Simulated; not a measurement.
Consider the formal exchange of groups at a Te–Zn bond: `[CH3][Zn][TeH]` + `CCl` → `ClC[TeH]` + `[CH3][ZnH]`.

Isolated molecules relaxed with PBE0-D4/def2-TZVP; ΔE leaves out vibrations. CCSD(T)/CBS is the MP2 limit (def2-TZVPP, def2-QZVPP) plus CCSD(T) − MP2 in def2-TZVPP, frozen cores. This one scheme is used for every species. Functionals use def2-TZVPP. B3LYP here is the variant with VWN-RPA as its local correlation; programs differ in this. def2 core potentials past Kr. For Te outer-core shells are correlated without core-valence functions, which leaves a few kJ/mol of doubt a bond. Scalar relativity is left out up to krypton.

`[CH3][Zn][TeH]`:

```xyz
7

C    -1.030    0.160    0.930
Zn    0.596    0.075   -0.132
Te    2.683   -0.033   -1.491
H    -1.296    1.197    1.141
H    -1.857   -0.307    0.390
H    -0.896   -0.366    1.877
H     1.800   -0.726   -2.714
```

`CCl`:

Z-matrix (Å, degrees):
```
C
Cl 1 1.773
H 1 1.088 2 108.6
H 1 1.087 2 108.7 3 -120.0
H 1 1.088 2 108.7 3 120.0
```

`ClC[TeH]`:

Z-matrix (Å, degrees):
```
C
Te 1 2.155
Cl 1 1.766 2 109.0
H 1 1.086 2 109.8 3 -118.6
H 1 1.086 2 109.9 3 118.6
H 2 1.661 1 92.5 3 179.7
```

`[CH3][ZnH]`:

```xyz
6

C    -0.316   -0.595   -0.218
Zn    0.551    1.037    0.379
H    -0.836   -0.439   -1.167
H     0.413   -1.397   -0.363
H    -1.051   -0.940    0.514
H     1.240    2.334    0.854
```

| level | ΔE (kcal/mol) | difference from CCSD(T)/CBS |
| --- | --- | --- |
| LDA (SPW92) | 40.3 | -2.6 |
| revPBE-D4 | 38.9 | -4.0 |
| B3LYP-D4 | 41.4 | -1.5 |
| r2SCANh-D4 | 43.3 | 0.4 |
| PBE | 41.3 | -1.6 |
| revPBE | 41.5 | -1.4 |
| r2SCAN | 42.6 | -0.3 |
| PBE0 | 43.6 | 0.7 |
| B3LYP | 42.8 | -0.1 |
| r2SCANh | 43.4 | 0.5 |
| LC-ωPBE | 42.4 | -0.5 |
| HF/def2-SVP | 51.3 | 8.4 |
| MP2/def2-TZVPP | 41.8 | -1.1 |
| CCSD/def2-TZVPP | 42.1 | -0.8 |
| CCSD(T)/def2-TZVPP | 41.1 | -1.8 |
| CCSD/CBS(def2) | 43.9 | 1.0 |
| CCSD(T)/CBS | 42.9 | 0 |

Largest T1 diagnostic among the species: 0.014.

At CCSD(T), def2-SVP lies +2.6 kcal/mol from the extrapolated value and def2-TZVPP −1.8 kcal/mol. In def2-TZVPP, CCSD(T) changes the Hartree–Fock value by −7.4 kcal/mol (the triples alone add −1.0 kcal/mol) and MP2 by −6.7 kcal/mol.

Wall times of runs on species here (5 to 7 atoms): revPBE-D4/def2-TZVPP single point (4 runs), 0.75 to 1.9 s each on 2 to 4 threads; PBE-D4/def2-TZVPP single point (4 runs), 0.9 to 2.3 s each on 2 to 4 threads; LC-wPBE/def2-TZVPP single point (3 runs), 0.9 to 2.4 s each on 2 to 4 threads; PBE0-D4/def2-TZVP relaxation (4 runs), 3.7 to 20 s each on 2 to 4 threads; CCSD(T)/def2-TZVPP single point (2 runs), 3 to 51 s each on 2 threads; PBE0-D4/def2-TZVP vibrational analysis (4 runs), 16 to 71 s each on 2 to 4 threads. They ran on Arm Neoverse V1 or Arm Neoverse V2 (where recorded). Some hosts were shared, so the times are rough. The program was a development build.
